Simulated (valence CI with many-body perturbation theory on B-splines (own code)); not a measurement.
**Which ion has this spectrum?**

A relativistic CI+MBPT calculation for an atom or ion with 7 electrons gives these levels (× 10³ cm⁻¹):

```
  J  Parity      E     g
3/2     odd   0.00  1.29
3/2     odd  21596  1.42
5/2     odd  21777  1.15
1/2     odd  22321  0.60
5/2    even  25111  1.42
1/2    even  26158  1.96
3/2    even  26168  1.16
3/2     odd  43983  1.28
3/2    even  46994  1.58
5/2    even  47344  1.27
1/2    even  48031  1.32
3/2    even  48077  0.99
3/2     odd  51954  1.29
1/2    even  69830  1.89
```

The energies are calculated, and their last digits are not significant.

Problem. Which is it?
A. Rn79+
B. At78+
C. Bi76+
D. Ra81+

Solution. B. At78+, ground level (2s^2 2p1/2^2 2p3/2) J=3/2.

The run behind this took 1.9 min on one thread of Arm Neoverse V2. The host was shared with other jobs.
